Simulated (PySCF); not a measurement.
ethylene carbonate (C3H4O3), singlet, at a GFN2-xTB geometry.

PySCF was given this input:
```python
from pyscf import gto, scf, mp

mol = gto.M(
    atom='''
O     2.023648   -0.101964   -0.022196
C     0.841292   -0.042389   -0.009227
O     0.025280   -1.109066    0.060159
C    -1.329230   -0.704059    0.056644
C    -1.252658    0.834151   -0.028325
O     0.135297    1.100975   -0.061921
H    -1.804684   -1.055102    0.976343
H    -1.829133   -1.152343   -0.806069
H    -1.710429    1.232215   -0.937789
H    -1.685980    1.329456    0.844623
''',
    basis='def2-sv(p)',
    charge=0,
    spin=0,
    verbose=4,
)

mf = scf.RHF(mol)
mf.kernel()

pt = mp.MP2(mf, frozen=6)
pt.kernel()
print('E(MP2) = %.10f' % pt.e_tot)
```

Problem. Give the number of basis functions at the level MP2/def2-SV(P) (PySCF).

Solution. 92

Problem. What is the computed SCF-reference dipole moment (MP2/def2-SV(P))?

Solution. 6.04 D

Problem. Predict the SCF-reference HOMO energy from MP2/def2-SV(P).

Solution. -12.81 eV

Problem. Estimate the SCF-reference Mulliken (on the basis functions themselves) charges in atom order that MP2/def2-SV(P) returns for this input.

Solution. O1 -0.35, C2 0.68, O3 -0.50, C4 0.03, C5 0.03, O6 -0.50, H7 0.15, H8 0.15, H9 0.15, H10 0.15

Problem. Estimate the MP2 correlation energy that MP2/def2-SV(P) returns for this input.

Solution. -0.9007 Eh
